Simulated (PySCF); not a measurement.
Isomers of C3H10FPSi2, mass 152.004 u with the commonest isotopes. The calculation used B3LYP/def2-SVPD in PySCF (dipole) on a GFN2-xTB geometry, gas phase. One conformer each, none proved a minimum here; rigid rotors.

Question: Order these by radius of gyration √(Σ m r²/M), smallest first.
A. `[F:1][SiH2:2][PH:3][SiH2:4][CH:5]1[CH2:6][CH2:7]1` with F1–Si2–P3–Si4 65°, Si2–P3–Si4–C5 175°, P3–Si4–C5–C6 -34°
B. `[F:1][Si@@H:2]([SiH2:3][PH2:4])[CH:5]1[CH2:6][CH2:7]1` with F1–Si2–Si3–P4 0°, Si2–Si3–P4–H 44° and -49°, F1–Si2–C5–C6 171°
C. `[CH2:1]=[C:2]([CH3:3])[Si@H:4]([F:5])[SiH2:6][PH2:7]` with C1–C2–Si4–F5 -150°, C2–Si4–Si6–P7 -64°, Si4–Si6–P7–H 70° and 163°

Answer: C (2.281 Å), A (2.383 Å), B (2.418 Å).

Question: Order these by rotational constant A, smallest first.
A. `[CH2:1]=[C:2]([CH3:3])[Si@H:4]([F:5])[SiH2:6][PH2:7]` with C1–C2–Si4–F5 -150°, C2–Si4–Si6–P7 -64°, Si4–Si6–P7–H 70° and 163°
B. `[F:1][SiH2:2][PH:3][SiH2:4][CH:5]1[CH2:6][CH2:7]1` with F1–Si2–P3–Si4 65°, Si2–P3–Si4–C5 175°, P3–Si4–C5–C6 -34°
C. `[F:1][Si@@H:2]([SiH2:3][PH2:4])[CH:5]1[CH2:6][CH2:7]1` with F1–Si2–Si3–P4 0°, Si2–Si3–P4–H 44° and -49°, F1–Si2–C5–C6 171°

Answer: A (1813 MHz), C (2879 MHz), B (3572 MHz).

Question: Order these by out-of-plane moment Σ m c² = (Ia + Ib − Ic)/2, largest first.
A. `[CH2:1]=[C:2]([CH3:3])[Si@H:4]([F:5])[SiH2:6][PH2:7]` with C1–C2–Si4–F5 -150°, C2–Si4–Si6–P7 -64°, Si4–Si6–P7–H 70° and 163°
B. `[F:1][Si@@H:2]([SiH2:3][PH2:4])[CH:5]1[CH2:6][CH2:7]1` with F1–Si2–Si3–P4 0°, Si2–Si3–P4–H 44° and -49°, F1–Si2–C5–C6 171°
C. `[F:1][SiH2:2][PH:3][SiH2:4][CH:5]1[CH2:6][CH2:7]1` with F1–Si2–P3–Si4 65°, Si2–P3–Si4–C5 175°, P3–Si4–C5–C6 -34°

Answer: A (60.80 u·Å²), C (43.88 u·Å²), B (37.68 u·Å²).

```
                SMILES  point group  Ia (u·Å²)  Ib (u·Å²)  Ic (u·Å²)      κ  μa (D)  μb (D)  μc (D)
C=C(C)[Si@H](F)[SiH2]P           C1     278.79     572.99     730.17  -0.66    0.21    1.44    0.68
F[Si@@H]([SiH2]P)C1CC1           C1     175.51     751.06     851.21  -0.93    1.51    1.20    0.02
   F[SiH2]P[SiH2]C1CC1           C1     141.47     765.51     819.22  -0.97    1.61    0.78    1.35
```

Time and hardware: 3 timed runs behind this (TDDFT B3LYP/def2-SVPD; inputs of 17 atoms) took 42 to 96 s of wall time each, on one thread of Arm Neoverse N1 or Intel Xeon Platinum 8488C. The hosts were shared with other jobs.
